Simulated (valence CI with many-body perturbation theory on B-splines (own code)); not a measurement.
# Th LII: calculated level list

Method: configuration interaction combined with many-body perturbation theory (CI+MBPT): three valence electrons over a frozen Dirac-Fock core [Kr], radial functions for each j: 9 s, 9 p, 10 d, 8 f, 5 g, 3 h, 1 i, with the one-electron correlation potential Σ1, the two-electron term Σ2, the three-electron term Σ3, Breit, model QED; selected CI, second order for the rest (own B-spline code, finite nucleus).

No measured spectrum was set against this ion. As an estimate, large intervals hold to a few tenths of a per cent, small ones and those within an open d or f shell to about a per cent. Only levels of the ground parity were solved; by the run's estimate the other parity begins above the list, which can be wrong where configurations are misplaced.

Levels 1 to 19 of 19, with energies above the lowest level, (4d3/2^3) J=3/2. "Leading %" is the weight of the configuration and term that name the level; weights of strongly mixed levels are sums over their largest components and can fall short. In the jj column 3d3/2^4 stands for four electrons in 3d with j = 3/2.

| No. | Configuration | Term | J | E (cm⁻¹) | Leading % | g | Leading jj |
| --- | --- | --- | --- | --- | --- | --- | --- |
| 1 | 4d3 | 2D | 3/2 | 0 | 41 | 0.744 | 4d3/2^3 (99 %) |
| 2 | 4d3 | 4F | 5/2 | 387240 | 80 | 1.059 | 4d3/2^2 4d5/2 (99 %) |
| 3 | 4d3 | 4P | 3/2 | 410220 | 38 | 1.162 | 4d3/2^2 4d5/2 (99 %) |
| 4 | 4d3 | 2H | 9/2 | 431220 | 49 | 1.029 | 4d3/2^2 4d5/2 (100 %) |
| 5 | 4d3 | 2G | 7/2 | 431920 | 50 | 1.034 | 4d3/2^2 4d5/2 (99 %) |
| 6 | 4d3 | 4P | 1/2 | 433420 | 56 | 1.791 | 4d3/2^2 4d5/2 (100 %) |
| 7 | 4d3 | 2D | 5/2 | 530910 | 49 | 1.216 | 4d3/2^2 4d5/2 (98 %) |
| 8 | 4d3 | 4F | 7/2 | 811080 | 70 | 1.134 | 4d3/2 4d5/2^2 (99 %) |
| 9 | 4d3 | 4F | 9/2 | 833180 | 49 | 1.132 | 4d3/2 4d5/2^2 (99 %) |
| 10 | 4d3 | 4P | 3/2 | 850290 | 40 | 1.103 | 4d3/2 4d5/2^2 (100 %) |
| 11 | 4d3 | 2P | 1/2 | 863120 | 56 | 1.532 | 4d3/2 4d5/2^2 (100 %) |
| 12 | 4d3 | 4P | 5/2 | 865140 | 46 | 1.323 | 4d3/2 4d5/2^2 (98 %) |
| 13 | 4d3 | 2H | 11/2 | 872680 | 100 | 1.084 | 4d3/2 4d5/2^2 (100 %) |
| 14 | 4d3 | 2F | 5/2 | 906510 | 44 | 1.080 | 4d3/2 4d5/2^2 (99 %) |
| 15 | 4d3 | 2F | 7/2 | 906860 | 76 | 1.081 | 4d3/2 4d5/2^2 (99 %) |
| 16 | 4d3 | 2D | 3/2 | 990650 | 83 | 0.860 | 4d3/2 4d5/2^2 (98 %) |
| 17 | 4d3 | 2G | 9/2 | 1256600 | 48 | 1.172 | 4d5/2^3 (99 %) |
| 18 | 4d3 | 2P | 3/2 | 1309600 | 44 | 1.162 | 4d5/2^3 (99 %) |
| 19 | 4d3 | 2D | 5/2 | 1351600 | 58 | 1.174 | 4d5/2^3 (98 %) |

The ionisation energy to 4d2 3F_2 of the next ion comes out as 2937.3 eV (NIST: 2935 ± 4 eV (theoretical)). All 19 levels together are meant to be complete up to 1405700 cm⁻¹.

Cost: the run behind this took 92 s (wall time) on one thread of Intel Xeon Platinum 8375C (Ice Lake). The host was shared with other jobs.
